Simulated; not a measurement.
All-electron atom: Np87+ in [He] 2s2 2p2. All-electron calculation, Dirac Kohn-Sham, Slater X-alpha with alpha = 0.922, spin-unpolarised, spherical densities, point nucleus; open shells fill j = l - 1/2 first. Program: a radial shooting solver on a logarithmic mesh with Libxc functionals.

Unscreened Slater integrals over Kohn-Sham orbitals (eV). Large and small components are both included. Empty in this configuration: 2p3/2.

\begin{tabular}{lr}
integral & value \\ \hline
F0(2p1/2,2p1/2) & 576.69 \\
F0(2p1/2,2s1/2) & 502.80 \\
G1(2p1/2,2s1/2) & 244.44 \\
F0(2p1/2,1s1/2) & 811.18 \\
G1(2p1/2,1s1/2) & 128.83 \\
F0(2p1/2,2p3/2) & 511.15 \\
G2(2p1/2,2p3/2) & 209.31 \\
F0(2s1/2,2s1/2) & 459.70 \\
F0(2s1/2,1s1/2) & 677.77 \\
G0(2s1/2,1s1/2) & 92.532 \\
F0(2s1/2,2p3/2) & 458.88 \\
G1(2s1/2,2p3/2) & 258.85 \\
F0(1s1/2,1s1/2) & 1956.6 \\
F0(1s1/2,2p3/2) & 635.65 \\
G1(1s1/2,2p3/2) & 103.81 \\
F0(2p3/2,2p3/2) & 466.94 \\
F2(2p3/2,2p3/2) & 222.52 \\
\end{tabular}

Timing: the run behind this took 0.04 s of wall time on one thread (processor not recorded).
